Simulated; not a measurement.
Values are calculated unless marked as measured or tabulated.
The astatine ion At2+, 83 electrons, occupied as [Hg] 6p3. Level of theory: scalar-relativistic Kohn-Sham, PBE, spin-unpolarised, spherical densities, finite nucleus; Fermi nuclear charge, rms radius 5.5391 fm (a radial shooting solver on a logarithmic mesh with Libxc functionals).

Local quantities along the radius. ELF = 1/(1 + alpha^2) is the electron localisation function; alpha = (tau - tau_W)/tau_unif compares the Pauli kinetic energy density with that of the uniform gas; r v_xc is r times the local exchange-correlation potential (hartree bohr); s = |grad rho|/(2 (3 pi^2)^(1/3) rho^(4/3)) is the reduced gradient; 4 pi r^2 rho is in e/bohr. tau is taken from the large components.

r (bohr),ELF,alpha,r v_xc,s,4 pi r^2 rho
0.001685,0.999,0.02755,-0.1975,0.7340,29.75
0.002283,0.999,0.03342,-0.2341,0.6705,43.24
0.00307,0.998,0.04287,-0.2775,0.6343,60.07
0.004161,0.996,0.05997,-0.3288,0.6212,80.20
0.005594,0.992,0.09174,-0.3825,0.6315,99.83
0.007581,0.975,0.1606,-0.4364,0.6651,115.1
0.01019,0.909,0.3157,-0.4807,0.7124,120.0
0.01381,0.680,0.6855,-0.5124,0.7349,113.9
0.01872,0.383,1.270,-0.5343,0.6213,106.2
0.02517,0.367,1.314,-0.5915,0.3787,113.9
0.03411,0.611,0.7986,-0.7390,0.2813,142.2
0.04586,0.743,0.5885,-0.8643,0.3675,162.8
0.06216,0.577,0.8555,-0.9027,0.4751,147.4
0.08357,0.349,1.365,-0.9091,0.3443,127.9
0.1133,0.578,0.8545,-1.114,0.2111,147.0
0.1523,0.698,0.6574,-1.240,0.3788,145.1
0.2064,0.342,1.386,-1.129,0.4416,97.01
0.2775,0.478,1.044,-1.300,0.1525,96.72
0.376,0.717,0.6278,-1.500,0.3324,99.95
0.5056,0.460,1.084,-1.319,0.5643,55.84
0.6852,0.382,1.271,-1.212,0.3766,31.99
0.9212,0.665,0.7096,-1.307,0.4379,25.21
1.248,0.496,1.007,-1.160,0.6788,13.41
1.679,0.373,1.295,-1.004,0.7459,6.263
2.275,0.552,0.9009,-0.9214,0.9343,3.038
3.058,0.497,1.006,-0.6994,1.701,1.042
4.145,0.133,2.551,-0.5040,4.008,0.1686
5.573,0.006,12.86,-0.2869,12.82,0.01074
7.553,0.000,171.2,-0.08086,66.15,0.0001576

On this mesh the ELF has minima near r = 0.022, 0.084, 0.24, 0.59, 1.7 bohr, which separate the shells, and maxima near 0.046 (0.74), 0.15 (0.70), 0.38 (0.72), 0.92 (0.67), 2.6 (0.58).

Timing: the run behind this took 0.15 s of wall time on one thread (processor not recorded).
